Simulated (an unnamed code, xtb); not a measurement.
One start relaxed at several levels (xtb for GFN2-xTB, else the unnamed code in def2-TZVP; the unnamed code runs restricted): C6H4, drawn as C=C=CC1=C=C1.

```xyz
10

C     -0.1697    -1.0289     0.6305
C      0.7307     1.9986    -0.3517
C      0.2450     2.1407    -1.5470
C      0.0860     0.9346    -0.7213
C     -0.4139    -0.4180    -0.4945
C      0.0745    -1.6393     1.7551
H      0.0846     2.7119    -2.4512
H     -0.9891    -0.9148    -1.2636
H      0.6315    -1.1356     2.5334
H     -0.2796    -2.6492     1.9103
```
Charge 0, spin multiplicity 1.

Bonds are judged by distance (1.2 times the sum of covalent radii, 1.32 for bridging hydrogen, 1.5 where pieces are held stiffly; atoms across a flat four-ring of two O, N, S or halogen bridges, and doubly bridged s-block atoms, are not joined).

```
level       first stationary point  lowering from it (kcal/mol)  final structure  point group   C–C bonds (Å)   C–H bonds (Å)  lowest mode (cm⁻¹)  rough cost (core-s, shared machine)
----------  ----------------------  ---------------------------  ---------------  -----------  --------------  --------------  ------------------  -----------------------------------
GFN2-xTB                   minimum                          0.0       same bonds           Cs  1.288 to 1.438  1.065 to 1.085                  64                                    -
PBE-D3(BJ)                 minimum                          0.0       same bonds           Cs  1.300 to 1.438  1.088 to 1.095                  76                                  200
```

GFN2-xTB: Another start of this set ends 42.1 kcal/mol lower at this level (C#CC=C=C=C; Cs).
PBE-D3(BJ): Another start of this set ends 31.1 kcal/mol lower at this level (C#CC=C=C=C; Cs).
